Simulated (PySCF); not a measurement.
# Atomic charges against the basis set

C3H8SSi.
Atom-mapped SMILES: `[CH2:1]=[CH:2][CH2:3][SiH2:4][SH:5]` (hydrogens: H6, H7 on C1; H8 on C2; H9, H10 on C3; H11, H12 on Si4; H13 on S5)

Cartesian coordinates in Å at the PBE0-D3(BJ)/def2-SVP level; atoms count from 1:
```xyz
13
C3H8SSi angstrom
C     -1.1526    1.5302    0.5694
C     -1.1736    0.3060    0.0311
C     -0.4203   -0.8750    0.5429
Si     1.1936   -1.1139   -0.4222
S      2.4604    0.5950   -0.1474
H     -0.5970    1.7418    1.4889
H     -1.7038    2.3582    0.1168
H     -1.7452    0.1500   -0.8928
H     -1.0098   -1.8023    0.4411
H     -0.1533   -0.7571    1.6055
H      1.9695   -2.2789    0.0949
H      0.8697   -1.3432   -1.8641
H      1.4679    1.4654   -0.4501
```

PBE0 throughout (PySCF), one geometry, spherical d and f functions. The structure is a single PBE0-D3(BJ)/def2-SVP conformer in the gas phase; no vibrational or solvent corrections. The first 7 of 11 kinds of atom are listed.

Mulliken charges (e):

| basis | functions | C1 | C2 | C3 | Si4 | S5 | H6 | H7 |
| --- | --- | --- | --- | --- | --- | --- | --- | --- |
| STO-3G | 41 | -0.184 | -0.087 | -0.306 | +0.517 | -0.092 | +0.076 | +0.079 |
| 6-31G | 69 | -0.362 | -0.087 | -0.697 | +0.579 | -0.289 | +0.168 | +0.166 |
| pcSseg-0 | 69 | -0.416 | -0.247 | -0.989 | +0.688 | -0.467 | +0.226 | +0.227 |
| 6-31G* | 94 | -0.400 | -0.102 | -0.601 | +0.449 | -0.325 | +0.177 | +0.176 |
| cc-pVDZ | 118 | -0.042 | -0.143 | -0.150 | +0.285 | -0.253 | +0.042 | +0.048 |
| def2-SVP | 118 | -0.090 | -0.132 | -0.244 | +0.431 | -0.288 | +0.052 | +0.057 |
| aug-cc-pVDZ | 195 | +0.442 | +1.066 | +0.284 | -0.035 | -0.510 | -0.467 | -0.391 |
| 6-311+G(2d,p) | 199 | -0.432 | +0.078 | -0.571 | +0.430 | -0.276 | +0.132 | +0.126 |
| def2-TZVP | 215 | -0.325 | -0.144 | -0.274 | +0.251 | -0.335 | +0.139 | +0.135 |
| cc-pVTZ | 270 | -0.308 | -0.125 | -0.238 | +0.264 | -0.263 | +0.129 | +0.127 |
| IGLO-III | 273 | -0.281 | -0.099 | -0.439 | +0.824 | -0.342 | +0.107 | +0.117 |
| pcSseg-2 | 306 | -0.149 | -0.129 | -0.233 | +0.537 | -0.239 | +0.066 | +0.070 |

IAO charges (e):

```tsv
basis	functions	C1	C2	C3	Si4	S5	H6	H7
STO-3G	41	-0.286	-0.141	-0.503	+0.641	-0.170	+0.128	+0.133
6-31G	69	-0.338	-0.131	-0.528	+0.552	-0.304	+0.150	+0.156
pcSseg-0	69	-0.323	-0.134	-0.542	+0.548	-0.307	+0.145	+0.151
6-31G*	94	-0.328	-0.125	-0.538	+0.677	-0.310	+0.144	+0.149
cc-pVDZ	118	-0.335	-0.124	-0.536	+0.677	-0.318	+0.144	+0.150
def2-SVP	118	-0.325	-0.121	-0.535	+0.690	-0.310	+0.140	+0.146
aug-cc-pVDZ	195	-0.346	-0.127	-0.541	+0.682	-0.331	+0.149	+0.155
6-311+G(2d,p)	199	-0.347	-0.128	-0.551	+0.709	-0.327	+0.149	+0.155
def2-TZVP	215	-0.346	-0.126	-0.554	+0.719	-0.327	+0.148	+0.154
cc-pVTZ	270	-0.346	-0.126	-0.552	+0.707	-0.330	+0.148	+0.154
IGLO-III	273	-0.348	-0.127	-0.554	+0.713	-0.323	+0.149	+0.155
pcSseg-2	306	-0.346	-0.127	-0.554	+0.714	-0.327	+0.148	+0.155
```

Which scheme is steadiest as the basis changes?

Largest range over the bases for any column: IAO 0.17 e, Mulliken 1.31 e. IAO charges move least and Mulliken charges most, counted in e. Without the minimal STO-3G basis the ranges are IAO 0.17, Mulliken 1.31 e.

How much do the charges still move between the two largest bases, IGLO-III and pcSseg-2?

At most, over all atoms: Mulliken 0.287 e, IAO 0.004 e.

What do the same runs give for the total energy, the frontier levels and the dipole moment?

| basis | energy (Eh) | HOMO (eV) | LUMO (eV) | μ (D) |
| --- | --- | --- | --- | --- |
| STO-3G | -797.2459 | -3.52 | 3.56 | 1.13 |
| 6-31G | -806.2807 | -7.10 | 0.24 | 2.65 |
| pcSseg-0 | -805.3281 | -7.32 | -0.07 | 2.54 |
| 6-31G* | -806.3675 | -7.05 | 0.27 | 2.16 |
| cc-pVDZ | -806.4190 | -7.07 | 0.07 | 1.79 |
| def2-SVP | -806.1137 | -7.10 | 0.00 | 1.75 |
| aug-cc-pVDZ | -806.4298 | -7.18 | -0.35 | 1.70 |
| 6-311+G(2d,p) | -806.4695 | -7.19 | -0.34 | 1.69 |
| def2-TZVP | -806.4803 | -7.19 | -0.17 | 1.64 |
| cc-pVTZ | -806.4856 | -7.18 | -0.12 | 1.68 |
| IGLO-III | -806.4807 | -7.14 | -0.24 | 1.48 |
| pcSseg-2 | -806.4952 | -7.23 | -0.27 | 1.73 |

The dipole is fixed by the density alone, so its range of 1.52 D shows that the density itself changes with the basis, not only its division among atoms.

Timing: 12 timed runs behind this (inputs of 13 atoms) took 3.5 to 67 s of wall time each (median 24 s), on one thread of Arm Neoverse N1 or Arm Neoverse V1. Of these: PBE0/STO-3G NMR shielding, 3.5 s; PBE0/pcSseg-0 NMR shielding, 7.8 s; PBE0/def2-SVP NMR shielding, 14 s; PBE0/aug-cc-pVDZ NMR shielding, 32 s; PBE0/IGLO-III NMR shielding, 50 s; PBE0/pcSseg-2 NMR shielding, 67 s. The times give a sense of scale, and aren't a controlled comparison. The hosts were shared with other jobs, which can slow a run.
